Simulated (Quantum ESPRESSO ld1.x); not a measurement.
All-electron atom: Am LIV in [Kr] 4d6. All-electron calculation, scalar-relativistic Kohn-Sham, LDA (Slater exchange, VWN5 correlation), spin-polarised, spherical densities, point nucleus; open shells are filled with parallel spins first. Program: ld1.x of Quantum ESPRESSO 7.5. Some entries of the table are withheld. Estimate them.

| orbital | occ. | eigenvalue (hartree) | <1/r> (bohr^-1) | r(max) (bohr) |
|---|---|---|---|---|
| 1s up | 1 | -4716.32 | 130.6 | 0.0076 |
| 1s down | 1 | -4716.31 | 130.6 | 0.0076 |
| 2s up | 1 | -975.253 | 30.77 | 0.046 |
| 2s down | 1 | -975.032 | 30.78 | 0.046 |
| 2p up | 3 | -818.481 | 25.17 | 0.040 |
| 2p down | 3 | -818.284 | 25.17 | 0.040 |
| 3s up | 1 | -321.887 | 11.41 | 0.130 |
| 3s down | 1 | -321.736 | 11.42 | 0.130 |
| 3p up | 3 | -278.447 | 9.858 | 0.133 |
| 3p down | 3 | -278.285 | 9.861 | 0.133 |
| 3d up | 5 | -243.661 | 9.107 | 0.109 |
| 3d down | 5 | -243.454 | 9.108 | 0.109 |
| 4s up | 1 | -146.324 | 5.415 | 0.278 |
| 4s down | 1 | -145.833 | 5.414 | 0.278 |
| 4p up | 3 | -130.614 | 4.824 | 0.293 |
| 4p down | 3 | -130.132 | 4.821 | 0.293 |
| 4d up | 5 | -116.851 | (1) | 0.289 |
| 4d down | 1 | -116.366 | (2) | 0.289 |
| 5s up | 0 | -82.8119 | 3.085 | 0.502 |
| 5s down | 0 | -82.5668 | 3.077 | 0.502 |
| 5p up | 0 | -75.7526 | 2.816 | 0.530 |
| 5p down | 0 | -75.5325 | 2.809 | 0.530 |

Answer. 
(1) 4d up <1/r> (bohr^-1): 4.476
(2) 4d down <1/r> (bohr^-1): 4.474

The run behind this took 0.89 s of wall time on one thread (processor not recorded).
